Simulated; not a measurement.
Reactions of CH₈GeO₂Si, SMILES `CO[SiH2][O][GeH3]`.

Calculated with an electronic-structure code (gas phase, PBE0-D4/def2-TZVP geometries, no zero-point term in ΔE). CCSD(T)/CBS is the MP2 limit (def2-TZVPP, def2-QZVPP) plus CCSD(T) − MP2 in def2-TZVPP, frozen cores. This one scheme is used for every species. Functionals use def2-TZVPP. For Ge outer-core shells are correlated without core-valence functions, which leaves a few kJ/mol of doubt a bond. Scalar relativity is left out up to krypton. One conformer a species, not always the lowest.

| reaction | HF/CBS(def2) (kJ/mol) | PBE0-D4 (kJ/mol) | PBE-D4 (kJ/mol) |
| --- | --- | --- | --- |
| `CO[SiH2][O][GeH3]` + `B[SiH](O)F` → `CO[SiH2][SiH](O)F` + `B[O][GeH3]` | -17 | -45 | -54 |
| `CO[SiH2][O][GeH3]` + `O[Si](O)(F)[SiH2]F` → `CO[SiH2][Si](O)(O)F` + `F[SiH2][O][GeH3]` | -9 | -10 | -10 |
| `CO[SiH2][O][GeH3]` → `[SiH3][O][GeH3]` + `C=O` | 200 | 224 | 209 |
| `CO[SiH2][O][GeH3]` + `CC=O` → `O=[CH][GeH3]` + `CO[SiH2]OC` | 165 | 143 | 133 |
| `CO[SiH2][O][GeH3]` + H₂ → `[SiH3][O][GeH3]` + CH₃OH | 83 | 86 | 86 |
| `CO[SiH2][O][GeH3]` → `C[SiH](O)[GeH2][OH]` | 65 | 5 | -4 |
| `CO[SiH2][O][GeH3]` + `[CH3][GeH2][CH3]` → `[CH3][GeH2][GeH3]` + `CO[SiH2]OC` | 99 | 74 | 68 |
| `CO[SiH2][O][GeH3]` + `CB(O)F` → `CO[SiH2]B(O)F` + `C[O][GeH3]` | 274 | 241 | 227 |
| `CO[SiH2][O][GeH3]` + CH₃OH → `CO[SiH2]OC` + `[OH][GeH3]` | 19 | 11 | 8 |

Problem. Give the CCSD(T)/CBS values in the same order. (An estimate is asked.)

Solution. Computed: -33, -10, 219, 149, 94, 18, 88, 255, 13 kJ/mol.

Largest T1 diagnostic: 0.015, for `C=O`.

Wall-clock times of runs on species here (2 to 14 atoms): PBE-D4/def2-TZVPP single point (21 runs), 0.1 to 5.5 s each on 2 to 4 threads, plus one NVIDIA H100 GPU for 4 of the runs; PBE0-D4/def2-TZVP vibrational analysis (16 runs), 0.15 s to 4.2 min each on 2 to 4 threads. They ran on various AMD EPYC, Arm Neoverse and Intel Xeon processors (where recorded). Some hosts and some GPUs were shared with other jobs. The program was a development build.
